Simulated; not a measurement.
All-electron atom: the oxygen ion O5+ in [He] 2s0.75 3s0.25 (fractional occupations, a model configuration). Calculated with a radial shooting solver on a logarithmic mesh with Libxc functionals: non-relativistic Kohn-Sham, BLYP, spin-unpolarised, spherical densities, point nucleus; without spin polarisation the odd electron is poorly described.

Normalised radial functions P(r) = r R(r), r in bohr:

r,2s,3s
0.01219,0.1459,0.0742
0.01363,0.1613,0.0820
0.01525,0.1780,0.0905
0.01706,0.1962,0.0998
0.01908,0.2158,0.1097
0.02134,0.2369,0.1204
0.02368,0.2578,0.1310
0.02649,0.2817,0.1432
0.02963,0.3068,0.1559
0.03314,0.3332,0.1693
0.03706,0.3604,0.1831
0.04146,0.3882,0.1971
0.04637,0.4162,0.2112
0.05186,0.4437,0.2250
0.05755,0.4682,0.2373
0.06437,0.4926,0.2494
0.072,0.5140,0.2599
0.08053,0.5311,0.2680
0.09007,0.5425,0.2731
0.1007,0.5464,0.2742
0.1127,0.5413,0.2704
0.126,0.5250,0.2607
0.1399,0.4984,0.2455
0.1564,0.4556,0.2215
0.175,0.3964,0.1889
0.1957,0.3195,0.1468
0.2189,0.2244,0.0951
0.2448,0.1109,0.0340
0.2739,-0.0197,-0.0356
0.3063,-0.1650,-0.1119
0.3399,-0.3097,-0.1864
0.3802,-0.4711,-0.2668
0.4252,-0.6315,-0.3424
0.4756,-0.7829,-0.4071
0.532,-0.9162,-0.4539
0.595,-1.0225,-0.4753
0.6656,-1.0936,-0.4645
0.7444,-1.1226,-0.4156
0.826,-1.1090,-0.3335
0.9239,-1.0512,-0.2063
1.033,-0.9539,-0.0447
1.156,-0.8264,0.1404
1.293,-0.6813,0.3329
1.446,-0.5320,0.5131
1.617,-0.3911,0.6602
1.809,-0.2690,0.7564
2.007,-0.1780,0.7908
2.245,-0.1056,0.7670
2.511,-0.0573,0.6882
2.809,-0.0282,0.5708
3.142,-0.0124,0.4361
3.514,-0.0049,0.3047
3.931,-0.0016,0.1931
4.397,-0.0005,0.1100
4.879,-0.0001,0.0589
5.457,0.0000,0.0266
6.104,0.0000,0.0105
6.827,0.0000,0.0035

2s: eigenvalue -128.29 eV, 1 radial node at r = 0.270 bohr, <r> = 0.890 bohr, 90 % of the charge inside 1.37 bohr. 3s: eigenvalue -51.126 eV, 2 radial nodes at r = 0.259, 1.06 bohr, <r> = 2.14 bohr, 90 % of the charge inside 3.10 bohr.

The calculation behind this took 0.05 s (wall time) on one thread (processor not recorded).
